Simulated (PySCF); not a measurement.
**MAs for M along the halogens**

PBE0 with double-zeta basis sets in PySCF, for the lowest determinant that a PBE0 search found; no spin–orbit coupling. De refers to high-spin ground-configuration atoms. A positive dipole means M(−)As(+).

```csv
M,basis,state (unpaired electrons),Re (Å),ωe (cm⁻¹),De (eV),μ (D)
F,def2-SVP,triplet (π ↑↑),1.750,705,4.05,1.75
I,def2-SVP,triplet (π ↑↑),2.500,260,2.39,0.65
At,def2-SVP,triplet (π ↑↑),2.597,229,2.16,0.22
```

The shortest bond is that of AsF (1.750 Å), the longest that of AsAt (2.597 Å).

Relativity is treated differently too: F no relativity; I scalar-relativistic core potentials; At scalar-relativistic core potentials.

Down a group bonds as a rule get longer and wavenumbers fall, partly through the reduced mass; this series shows no clear exception.

Spin–orbit coupling is left out, which matters for elements this heavy, above all for dissociation energies. States were picked by a PBE0 search and need not be the measured ground states.
